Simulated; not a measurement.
Gas-phase electronic energies from the program, PBE0-D4/def2-TZVP geometries. CCSD(T)/CBS adds triple-zeta CCSD(T) − MP2 to the extrapolated MP2 energy (def2 sets, frozen cores). This one scheme is used for every species. Functionals use def2-TZVPP. For Ge outer-core shells are correlated without core-valence functions, which leaves a few kJ/mol of doubt a bond. Scalar relativity is left out up to krypton. Each species was taken in one conformer, which may not be the lowest.

Consider the hydrogenolysis of a Ge–N bond: `C[CH](C)[Ge][NH2]` + H₂ → `C[CH](C)[GeH]` + NH₃.

`C[CH](C)[Ge][NH2]`:

```xyz
14

C     1.455    0.283   -0.165
C     0.286   -0.626   -0.515
C    -0.303   -1.296    0.720
Ge   -1.148    0.331   -1.577
N    -1.535    1.591   -0.324
H     2.252   -0.274    0.344
H     1.899    0.748   -1.050
H     1.152    1.092    0.506
H     0.648   -1.410   -1.192
H    -0.688   -0.559    1.432
H    -1.131   -1.968    0.473
H     0.452   -1.891    1.247
H    -1.096    1.688    0.580
H    -2.243    2.290   -0.479
```

H₂:

Cartesian coordinates in Å:
```
H -0.351 -0.037 0.122
H 0.351 0.037 -0.122
```

`C[CH](C)[GeH]`:

Z-matrix (Å, degrees):
```
C
C 1 1.519
H 1 1.094 2 112.4
H 1 1.094 2 110.8 3 120.4
H 1 1.097 2 111.1 3 -119.9
C 2 1.528 1 111.7 3 -179.5
Ge 2 2.004 1 114.5 3 -60.6
H 2 1.096 1 109.5 3 60.1
H 6 1.094 2 111.1 1 57.3
H 6 1.096 2 110.8 1 -61.9
H 6 1.096 2 112.9 1 178.6
H 7 1.602 2 92.3 1 -50.5
```

NH₃:

Z-matrix (Å, degrees):
```
N
H 1 1.013
H 1 1.013 2 107.1
H 1 1.013 2 107.1 3 -114.5
```

Question: Is it downhill or uphill in electronic energy at CCSD(T)/CBS, and by how much? (An estimate is asked.)

Answer: the program gave: Uphill: ΔE = +0.66 eV.

Question: What do these levels give: PBE0-D4, BHLYP-D4, BLYP, SCS-MP2/def2-TZVPP, CCSD(T)/def2-TZVPP, CCSD/CBS(def2)? (An estimate is asked.)

Answer: Computed: PBE0-D4 0.61, BHLYP-D4 0.59, BLYP 0.62, SCS-MP2/def2-TZVPP 0.68, CCSD(T)/def2-TZVPP 0.65, CCSD/CBS(def2) 0.59 eV.

Question: What do rigid-rotor, harmonic-oscillator terms from PBE0-D4/def2-TZVP frequencies (298.15 K, 1 bar) make of the CCSD(T)/CBS value? (An estimate is asked.)

Answer: The calculation gave: ΔZPE = +0.12 eV, ΔH = +0.76 eV, ΔS = 33 J/(mol·K), ΔG = +0.65 eV. Modes under 50 cm⁻¹ make the entropy rough.

Largest T1 diagnostic among the species: 0.013.

From BLYP to BHLYP (50 % exact exchange), in def2-TZVPP and without D4, ΔE moves by −0.11 eV. The D4 term adds +0.10 eV with B3LYP and +0.05 eV with PBE0; it sums over pairs of atoms, weighted by their polarisabilities, and B3LYP, whose exchange is more repulsive, gets the larger term.

B3LYP here is the variant with VWN-RPA as its local correlation; programs differ in this.

Wall-clock times of runs on species here (2 to 14 atoms): PBE0-D4/def2-TZVPP single point (4 runs), 0.05 to 2.8 s each; BHLYP-D4/def2-TZVPP single point (4 runs), 0.1 to 3 s each; PBE0-D4/def2-TZVP relaxation (4 runs), 0.15 to 28 s each; PBE0-D4/def2-TZVP vibrational analysis (4 runs), 0.15 s to 3.2 min each; CCSD(T)/def2-TZVPP single point (4 runs), 0.1 s to 5.3 min each. They ran on 2 to 8 threads of various AMD EPYC and Arm Neoverse processors (where recorded). Some hosts were shared, and the program was a development build.
